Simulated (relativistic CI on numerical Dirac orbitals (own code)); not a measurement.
Rn XXX: sensitivity of the levels to the model

Base calculation: Dirac-Coulomb-Breit CI, separate exchange-only KLI orbitals for each configuration, model QED, unscaled Slater integrals.

Configuration list (outside the closed core [Ar] 3d10): 4s²4p⁶4d¹⁰4f¹¹, 4s²4p⁶4d¹⁰4f¹⁰5s, 4s²4p⁶4d⁹4f¹², 4s²4p⁶4d¹⁰4f⁹5s², 4s²4p⁶4d¹⁰4f¹⁰5p, 4s²4p⁶4d¹⁰4f⁹5s5p, 4s²4p⁶4d⁸4f¹³, 4s²4p⁶4d¹⁰4f⁹5p², 4s²4p⁶4d¹⁰4f¹⁰5d, 4s²4p⁵4d¹⁰4f¹², 4s²4p⁶4d⁹4f¹⁰5s², 4s²4p⁶4d⁹4f¹¹5s, 4s²4p⁶4d¹⁰4f¹⁰6s, 4s4p⁶4d¹⁰4f¹², 4s²4p⁴4d¹⁰4f¹³, 4s²4p⁵4d⁹4f¹³, 4p⁶4d¹⁰4f¹³, 4s4p⁶4d⁹4f¹³, 4s4p⁶4d¹⁰4f¹¹5s, 4s4p⁵4d¹⁰4f¹³. Levels of other configurations are missing.

Variants: (1) P86 correlation estimate; (2) Breit term removed; (3) only the first configuration. Shifts of the energy above 4s²4p⁶4d¹⁰4f¹¹ ⁴I°15/2, in cm⁻¹, for the lowest level and the first level of each name with at least 55 % of one term (blank where a level changes its place among those of its configuration and J or its character, or is not in the variant):

```tsv
Level	Base	Δ(1)	Δ(2)	Δ(3)
4s²4p⁶4d¹⁰4f¹¹ ⁴I°15/2	0	0	0	0
4s²4p⁶4d¹⁰4f¹¹ ²H°11/2	39421	+1	-1200	+2626
4s²4p⁶4d¹⁰4f¹¹ ⁴I°13/2	53348	0	+1545	-55
4s²4p⁶4d¹⁰4f¹¹ ⁴F°7/2	89744	+2	-538	+2857
4s²4p⁶4d¹⁰4f¹¹ ²K°15/2	102564	0	+2234	+239
4s²4p⁶4d¹⁰4f¹¹ ⁴G°9/2	108429	+2	+210	+2699
4s²4p⁶4d¹⁰4f¹¹ ²P°1/2	122040	+3	-469	+6486
4s²4p⁶4d¹⁰4f¹¹ ⁴D°7/2	139584	+2	-322	+4308
4s²4p⁶4d¹⁰4f¹¹ ²L°17/2	144522	0	+3381	-718
4s²4p⁶4d¹⁰4f¹¹ ²L°15/2	196917	0	+4928	-554
4s²4p⁶4d¹⁰4f¹¹ ⁴D°1/2	201522	+3	+1861	+4830
4s²4p⁶4d¹⁰4f¹¹ ²F°5/2	251982	+4	+974	+5912
4s²4p⁶4d¹⁰4f¹⁰5s ⁶I17/2	1033187	+11430	-6235	
4s²4p⁶4d¹⁰4f¹⁰5s ⁶I15/2	1090574	+11430	-4988
```

At this charge energies of transitions that change n are usually good to better than 1 %, and those within a shell (Δn = 0) to a few per cent. Terms inside the open d or f shell come out 10 to 20 % too wide with unscaled integrals.

Ionisation energy from the two ground configurations alone: base 1063.16 eV; P86 correlation estimate 1065.3 eV. The NIST ASD value (theoretical) is 1050 eV.

LS names give the leading component of a level, which can be under half, so a name can repeat, a term be missing and a line seem to break the LS rules.

Cost: 4 timed runs behind this took 0.09 to 13 s of wall time each, on one thread (processor not recorded).
